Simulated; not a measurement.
Reactions of `[SiH3][SiH]([SiH3])[SiH3]`.

Calculated with an electronic-structure code (gas phase, PBE0-D4/def2-TZVP geometries, no zero-point term in ΔE). CCSD(T)/CBS adds triple-zeta CCSD(T) − MP2 to the extrapolated MP2 energy (def2 sets, frozen cores). This one scheme is used for every species, atoms too. For atomizations the MP2-based limit and the directly extrapolated one differ by several kJ/mol either way, and by 10 to 25 for some Ge, Se and Sn compounds, so smaller differences from it don't rank the levels. DFT in def2-TZVPP. No spin–orbit coupling; open shells (•) take unrestricted orbitals. Spin–orbit coupling would lower the free atoms: a little for Si. For Br, Ga outer-core shells are correlated without core-valence functions, so the limit isn't a true one: a few kJ/mol of doubt a bond, and 10 to 20 or more in all where bonds break to atoms. Scalar relativity is left out up to krypton. Each species was taken in one conformer, which may not be the lowest.

| reaction | CCSD(T)/CBS(def2) (kJ/mol) |
| --- | --- |
| `[SiH3][SiH]([SiH3])[SiH3]` + `CSS` → `CSS[SiH3]` + `[SiH3][SiH2][SiH3]` | -45 |
| `[SiH3][SiH]([SiH3])[SiH3]` + `[OH][Ga]([OH])[F]` → `[OH][Ga]([F])[O][SiH3]` + `[SiH3][SiH2][SiH3]` | ? |
| `[SiH3][SiH]([SiH3])[SiH3]` + `[OH][Al]([OH])[Br]` → `[OH][Al]([Br])[O][SiH3]` + `[SiH3][SiH2][SiH3]` | ? |
| `[SiH3][SiH]([SiH3])[SiH3]` + `O[Si]1(O)CO1` → `O[Si]1(O[SiH3])CO1` + `[SiH3][SiH2][SiH3]` | -88 |
| `[SiH3][SiH]([SiH3])[SiH3]` + `[OH][GaH2]` → `[SiH3][O][GaH2]` + `[SiH3][SiH2][SiH3]` | -86 |
| `[SiH3][SiH]([SiH3])[SiH3]` + `O[SiH2]N[SiH3]` → `[SiH3]N[SiH2]O[SiH3]` + `[SiH3][SiH2][SiH3]` | -90 |
| `[SiH3][SiH]([SiH3])[SiH3]` → 10 H• + 4 Si• | 4033 |
| `[SiH3][SiH]([SiH3])[SiH3]` + `[SiH3]C1=CN1` → `[SiH3]C1=CN1[SiH3]` + `[SiH3][SiH2][SiH3]` | ? |
| `[SiH3][SiH]([SiH3])[SiH3]` + BH₃ → `B[SiH]([SiH3])[SiH3]` + SiH₄ | 16 |
| `[SiH3][SiH]([SiH3])[SiH3]` + `OB[SiH3]` → `[SiH3]BO[SiH3]` + `[SiH3][SiH2][SiH3]` | -67 |

Q: Fill in the missing values. (An estimate is asked.)

A: the program gave: `[SiH3][SiH]([SiH3])[SiH3]` + `[OH][Ga]([OH])[F]` → `[OH][Ga]([F])[O][SiH3]` + `[SiH3][SiH2][SiH3]`: -83.6 kJ/mol; `[SiH3][SiH]([SiH3])[SiH3]` + `[OH][Al]([OH])[Br]` → `[OH][Al]([Br])[O][SiH3]` + `[SiH3][SiH2][SiH3]`: -92.8 kJ/mol; `[SiH3][SiH]([SiH3])[SiH3]` + `[SiH3]C1=CN1` → `[SiH3]C1=CN1[SiH3]` + `[SiH3][SiH2][SiH3]`: -10.9 kJ/mol.

Largest T1 diagnostic: 0.015, for `[OH][GaH2]`.

Wall-clock times of runs on species here (4 to 14 atoms): PBE0-D4/def2-TZVPP single point (21 runs), 0.45 to 7 s each on 2 to 4 threads, plus one NVIDIA H100 GPU for 2 of the runs; PBE0-D4/def2-TZVP relaxation (21 runs), 2 s to 4 min each on 2 to 4 threads, plus one NVIDIA H100 GPU for 2 of the runs; CCSD(T)/def2-TZVPP single point (21 runs), 0.85 s to 13 min each on 2 to 4 threads, plus one NVIDIA H100 GPU for 2 of the runs; PBE0-D4/def2-TZVP vibrational analysis (18 runs), 3.5 s to 4 min each on 2 to 4 threads. They ran on various AMD EPYC, Arm Neoverse and Intel Xeon processors (where recorded). Some hosts and some GPUs were shared with other jobs. The program was a development build.
